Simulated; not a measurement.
Consider the substitution at a C–S bond: `CSC=O` + `N=C[SiH3]` → `O=C/N=C\[SiH3]` + CH₃SH.

Computed with an electronic-structure code on PBE0-D4/def2-TZVP structures; ΔE is electronic, products minus reactants. CBS: MP2 limit from def2 TZ/QZ plus the TZ coupled-cluster correction, frozen cores. This one scheme is used for every species. Functionals use def2-TZVPP. B3LYP here is the variant with VWN-RPA as its local correlation; programs differ in this. HSE06 is defined as in plane-wave codes. One conformer a species, not always the lowest.

| level | ΔE (kJ/mol) | difference from CCSD(T)/CBS |
| --- | --- | --- |
| PBE-D4 | 21.9 | 5.9 |
| revPBE-D4 | 21.9 | 5.9 |
| BLYP-D4 | 20.4 | 4.4 |
| r2SCAN-D4 | 20.5 | 4.5 |
| B97M-V | 20.6 | 4.6 |
| PBE0-D4 | 16.4 | 0.4 |
| B3LYP-D4 | 15.9 | -0.1 |
| r2SCAN0-D4 | 15.9 | -0.1 |
| BHLYP-D4 | 9.7 | -6.3 |
| CAM-B3LYP-D4 | 10.9 | -5.1 |
| ωB97X-V | 11.6 | -4.4 |
| ωB97M-V | 13.6 | -2.4 |
| B2PLYP | 17.4 | 1.4 |
| PBE-QIDH | 14.7 | -1.3 |
| PBE | 23.2 | 7.2 |
| revPBE | 25.1 | 9.1 |
| BLYP | 22.8 | 6.8 |
| r2SCAN | 21.0 | 5.0 |
| PBE0 | 17.5 | 1.5 |
| B3LYP | 17.7 | 1.7 |
| r2SCANh | 19.1 | 3.1 |
| r2SCAN0 | 16.4 | 0.4 |
| HSE06 | 17.8 | 1.8 |
| BHLYP | 11.1 | -4.9 |
| CAM-B3LYP | 12.1 | -3.9 |
| LC-ωPBE | 10.7 | -5.3 |
| RPA@PBE/def2-TZVPP | 13.5 | -2.5 |
| HF/def2-SVP | -6.9 | -22.9 |
| MP2/def2-SVP | 8.6 | -7.4 |
| CCSD/def2-SVP | 4.0 | -12.0 |
| CCSD(T)/def2-SVP | 5.7 | -10.3 |
| MP2/def2-TZVPP | 16.8 | 0.8 |
| SCS-MP2/def2-TZVPP | 14.5 | -1.5 |
| CCSD(T)/def2-TZVPP | 13.5 | -2.5 |
| HF/def2-QZVPP | 2.8 | -13.2 |
| MP2/def2-QZVPP | 18.2 | 2.2 |
| SCS-MP2/def2-QZVPP | 15.9 | -0.1 |
| HF/CBS(def2) | 2.8 | -13.2 |
| MP2/CBS(def2) | 19.3 | 3.3 |
| CCSD/CBS(def2) | 13.6 | -2.4 |
| CCSD(T)/CBS | 16.0 | 0 |

Problem. What do rigid-rotor, harmonic-oscillator terms from PBE0-D4/def2-TZVP frequencies (298.15 K, 1 bar) make of the CCSD(T)/CBS value? (Estimate.)

Solution. The program gave: ΔZPE = -4.4 kJ/mol, ΔH = +11.9 kJ/mol, ΔS = -3 J/(mol·K), ΔG = +12.7 kJ/mol. Modes under 50 cm⁻¹ make the entropy rough.

Largest T1 diagnostic among the species: 0.017.

Leaving LDA and LC-ωPBE aside and taking each functional with its dispersion term where it has one, the values spread over 12.3 kJ/mol, from BHLYP-D4 to PBE-D4. LDA lies −6.1 kJ/mol from PBE without D4. At CCSD(T), def2-SVP lies −10.3 kJ/mol from the extrapolated value and def2-TZVPP −2.5 kJ/mol.

CCSD(T)/CBS has its own doubt, a few kJ/mol and more with outer-core shells, so smaller differences from it don't rank the levels.

Wall-clock times of runs on species here (6 to 10 atoms): revPBE-D4/def2-TZVPP single point (4 runs), 0.3 to 1.9 s each; PBE0-D4/def2-TZVPP single point (4 runs), 0.35 to 2.6 s each; CAM-B3LYP-D4/def2-TZVPP single point (4 runs), 0.45 to 3 s each; wB97X-V/def2-TZVPP single point (4 runs), 0.9 to 8 s each; MP2/def2-QZVPP single point (3 runs), 11 to 17 s each; PBE0-D4/def2-TZVP vibrational analysis (4 runs), 7.5 to 93 s each. They ran on 2 to 4 threads of various Arm Neoverse and Intel Xeon processors (where recorded). Some hosts were shared, so the times are rough. The program was a development build.
